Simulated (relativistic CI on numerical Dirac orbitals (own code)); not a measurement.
**Md37+: q coefficients and field-shift factors**

Method of calculation: Dirac-Coulomb-Breit CI, KLI orbitals optimised for each configuration, derivatives by finite differences, unscaled Slater integrals, QED left out (own radial code, finite nucleus).

CI space (outside the closed core [Kr] 4d10 4f14): 5s²5p², 5s5p³, 5s²5p5d, 5p⁴, 5s²5d², 5s5p²5d, 5s²5p5f, 5s5p²5f. Levels of other configurations are missing.

With x = (α/α₀)² − 1 an excitation energy changes as ω = ω₀ + qx; K = 2q/ω₀ is the relative enhancement. Terms are leading LS components, so labels can repeat. The field-shift factor is F = δν/δ⟨r²⟩ for the transition from the lowest level.

Lowest level 5s²5p² ³P0.

```csv
Level,ω₀ (cm⁻¹),q (cm⁻¹),K,F (GHz/fm²)
5s²5p² ³P1,1038424,1.64e+06,3.16,-1500
5s²5p² ¹D2,1064081,1.637e+06,3.08,-1500
5s5p³ ³P°2,1747654,1.842e+06,2.11,-9680
5s5p³ ³D°1,1842255,1.827e+06,1.98,-9420
5s²5p² ³P2,2123183,3.28e+06,3.09,-3050
5s²5p5d ³F°2,2123260,1.702e+06,1.6,-1440
5s²5p² ¹S0,2180308,3.28e+06,3.01,-3050
5s²5p5d ³D°1,2235377,1.686e+06,1.51,-1690
5s²5p5d ³P°2,2373878,1.923e+06,1.62,-1640
5s²5p5d ³F°3,2375933,1.916e+06,1.61,-1480
5s5p³ ³D°2,2761009,3.438e+06,2.49,-11000
5s5p³ ³D°3,2819886,3.455e+06,2.45,-11000
5s5p²5d ³D1,2832836,1.914e+06,1.35,-9740
```

At this charge energies of transitions that change n are usually good to better than 1 %, and those within a shell (Δn = 0) to a few per cent.
